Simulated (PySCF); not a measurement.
Spin states and ions at one geometry of Pb(CN)2

PySCF 2.14.0, RKS r2SCAN, Pb def2-SVP with ECP60, C def2-SVP, N def2-SVP; non-relativistic Hamiltonian with scalar-relativistic core potentials where named; density fitting; no spin-orbit coupling; singlets restricted, open shells unrestricted. The geometry is relaxed for charge 0, singlet, vacuum:

```xyz
5

Pb    1.2598   -0.7847    0.0000
C    -0.0967    0.0603    1.6382
N    -0.6986    0.4351    2.5683
C    -0.0967    0.0603   -1.6382
N    -0.6986    0.4351   -2.5683
```

Energies count from the relaxed state; an electron taken off or put on is at rest in vacuum. Charges and spins are Mulliken's.

| state | energy (eV) | spin squared | charge on Pb1 (e) | spin on Pb1 (e) | dipole about the centre of mass (D) |
| --- | --- | --- | --- | --- | --- |
| charge 0, singlet, vacuum | 0.00 | 0.00 | 0.83 | 0.00 | 6.55 |
| charge 0, triplet, vacuum | 2.75 | 2.01 | 0.52 | 1.32 | 5.20 |
| charge -1, doublet, vacuum | -2.39 | 0.76 | 0.03 | 0.98 | 7.16 |

Q: What does the state charge +1, doublet, vacuum give?

A: energy (eV) 10.63, spin squared 0.76, charge on Pb1 (e) 1.21, spin on Pb1 (e) 0.23, dipole about the centre of mass (D) 3.27.

With an electron taken off (doublet) the charges change, summed by element, by Pb +0.39 e, C +0.25 e, N +0.36 e. The vertical ionisation energy is 10.63 eV, against −ε(HOMO) = 7.92 eV of the relaxed state. The level lies 2.7 eV too high, as is usual for semilocal functionals and global hybrids, which keep a self-interaction error.

With an electron put on (doublet) the charges change, summed by element, by Pb -0.80 e, C +0.06 e, N -0.26 e. The vertical electron affinity is 2.39 eV, against −ε(LUMO) = 4.73 eV of the relaxed state. The basis has no diffuse functions, which an added electron needs. The added electron's level lies above zero.

Open shells may have lower solutions than those found.

No frequency check is given that shows the relaxed geometry to be a minimum.

Timing: 5 timed runs behind this (inputs of 5 atoms) needed 2.7 to 51 s of wall time each (median 3.7 s), on 2 threads of Arm Neoverse V2. The hosts were shared with other jobs.
